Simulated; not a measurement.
Stepwise reaction of `[CH3][AlH][GeH2][CH3]` with hydrogen, as a gas-phase model of exchange steps in deposition or etching. ΔE in kJ/mol.

Calculated with an electronic-structure code (gas phase, PBE0-D4/def2-TZVP geometries, no zero-point term in ΔE). CBS: MP2 limit from def2 TZ/QZ plus the TZ coupled-cluster correction, frozen cores. This one scheme is used for every species. DFT in def2-TZVPP. B3LYP here is the variant with VWN-RPA as its local correlation; programs differ in this. For Ge outer-core shells are correlated without core-valence functions, which leaves a few kJ/mol of doubt a bond. Scalar relativity is left out up to krypton. Each species was taken in one conformer, which may not be the lowest.

```
step                                                 reaction  PBE-D4  B3LYP-D4  ωB97M-V  CCSD(T)/CBS
   1  `[CH3][AlH][GeH2][CH3]` + H₂ → `[CH3][AlH][GeH3]` + CH₄   -44.5     -48.9    -47.2        -43.5
   2           `[CH3][AlH][GeH3]` + H₂ → `[AlH2][GeH3]` + CH₄   -19.1     -25.3    -22.6        -21.6
```

Q: By hand: ΔE of the 2 steps together at CCSD(T)/CBS.

A: (-43.5) + (-21.6) = -65.1 kJ/mol, or -32.5 kJ/mol a step.

In ΔE each step is higher than the one before. All are downhill at CCSD(T)/CBS. PBE-D4 differs from CCSD(T)/CBS by -1.0 to 2.5 kJ/mol a step. Isolated molecules leave out the surface, adducts and barriers. Largest T1 diagnostic: 0.012.

Wall-clock times of runs on species here (2 to 13 atoms): PBE-D4/def2-TZVPP single point (5 runs), 0.1 to 3.2 s each on 2 to 4 threads; PBE0-D4/def2-TZVP vibrational analysis (4 runs), 0.15 s to 2 min each on 2 threads. The processor was Arm Neoverse V1 (where recorded). Some hosts were shared, and the program was a development build.
